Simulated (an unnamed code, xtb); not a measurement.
Stretching the B1–H2 bond in BClH2 (SMILES BCl) (multiplicity 1 held, fragments rigid). Energies count from the point at 1.185 Å.
Geometry at that point (charge 0, multiplicity 1):
| atom | x (Å) | y (Å) | z (Å) |
|---|---|---|---|
| B | -0.0167 | -0.3990 | -1.1183 |
| H | -1.0656 | -0.4900 | -1.6631 |
| H | 1.0164 | -0.6832 | -1.6253 |
| Cl | 0.0078 | 0.1864 | 0.5224 |

Restricted levels (R-, RO-) in cc, def2 and unpolarised 6-31G sets keep to the state of the molecule at rest. Unrestricted levels (U-) break spin symmetry where that is lower. Curves can end on different states.

Run with the unnamed code (Gaussian orbitals); xtb for the GFN methods. Values without a source in brackets are computed. The GFN methods have no spin term and hold the electronic entropy of 300 K.

### Question
One of these levels gives 733.1 kJ/mol for the energy at R = 3.793 Å. Which?
(A) R-wB97X-V/cc-pV(T+d)Z
(B) GFN2-xTB
(C) R-HF/cc-pV(T+d)Z
(D) U-PBE/cc-pV(T+d)Z

### Answer
C, R-HF/cc-pV(T+d)Z. The others give 514.0 (GFN2-xTB), 437.4 (U-PBE/cc-pV(T+d)Z), 672.6 (R-wB97X-V/cc-pV(T+d)Z)

Doubts at one or more of the structures used: a restricted determinant that unrestricted orbitals would lower (R-HF/cc-pV(T+d)Z, R-wB97X-V/cc-pV(T+d)Z); a spin-contaminated determinant (U-PBE/cc-pV(T+d)Z).

The unnamed code is an electronic-structure program.
